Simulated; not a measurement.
Start from `CC1=CC(C)=[O+][Sn-]([Cl])[O]1` and change one atom or group to get `CC1=CC(C)=[O+][B-](O)(F)O1`.

PBE0-D4/def2-TZVP geometries, multiplicity 1. Each molecule was computed in one conformer, which needn't be the lowest.

Elements past krypton have def2 core potentials.

```json
{"property": "LUMO energy (ωB97M-V/def2-TZVPP) / eV", "`CC1=CC(C)=[O+][Sn-]([Cl])[O]1`": "0.21"}
{"property": "HOMO–LUMO gap (ωB97M-V/def2-TZVPP) / eV", "`CC1=CC(C)=[O+][Sn-]([Cl])[O]1`": "9.42"}
{"property": "HOMO energy (B3LYP/def2-TZVPP) / eV", "`CC1=CC(C)=[O+][Sn-]([Cl])[O]1`": "-6.96"}
{"property": "HOMO energy (ωB97M-V/def2-TZVPP) / eV", "`CC1=CC(C)=[O+][Sn-]([Cl])[O]1`": "-9.22"}
{"property": "HOMO–LUMO gap (B3LYP/def2-TZVPP) / eV", "`CC1=CC(C)=[O+][Sn-]([Cl])[O]1`": "4.92"}
{"property": "LUMO energy (B3LYP/def2-TZVPP) / eV", "`CC1=CC(C)=[O+][Sn-]([Cl])[O]1`": "-2.04"}
```

**Question.** What does the change do to each property? (Estimate.)

**Answer.** Computed: 
```json
{"property": "LUMO energy (ωB97M-V/def2-TZVPP) / eV", "`CC1=CC(C)=[O+][B-](O)(F)O1`": "0.00", "shift": "-0.21"}
{"property": "HOMO–LUMO gap (ωB97M-V/def2-TZVPP) / eV", "`CC1=CC(C)=[O+][B-](O)(F)O1`": "9.85", "shift": "0.43"}
{"property": "HOMO energy (B3LYP/def2-TZVPP) / eV", "`CC1=CC(C)=[O+][B-](O)(F)O1`": "-7.50", "shift": "-0.54"}
{"property": "HOMO energy (ωB97M-V/def2-TZVPP) / eV", "`CC1=CC(C)=[O+][B-](O)(F)O1`": "-9.85", "shift": "-0.63"}
{"property": "HOMO–LUMO gap (B3LYP/def2-TZVPP) / eV", "`CC1=CC(C)=[O+][B-](O)(F)O1`": "5.18", "shift": "0.26"}
{"property": "LUMO energy (B3LYP/def2-TZVPP) / eV", "`CC1=CC(C)=[O+][B-](O)(F)O1`": "-2.33", "shift": "-0.29"}
```

With PBE0 the HOMO falls by 0.56 eV and the LUMO falls by 0.27 eV, so the gap widens by about 0.29 eV. PBE moves the HOMO by -0.46 eV and ωB97M-V by -0.63 eV.

B3LYP here is the variant with VWN-RPA as its local correlation; programs differ in this.

Positive LUMOs are unbound, so they and the gaps depend on the basis.

Wall times of runs on species here (16 to 18 atoms): PBE0-D4/def2-TZVPP single point (2 runs), 2.1 to 6 s each; B97M-V/def2-TZVPP single point (2 runs), 3.4 to 7.5 s each; wB97M-V/def2-TZVPP single point (2 runs), 3.4 to 10 s each; PBE0-D4/def2-TZVP relaxation (2 runs), 37 s to 1.8 min each. They ran on one NVIDIA H100 GPU, with 4 to 5 threads of AMD EPYC 7R13. The hosts and some GPUs were shared with other jobs. The program was a development build.
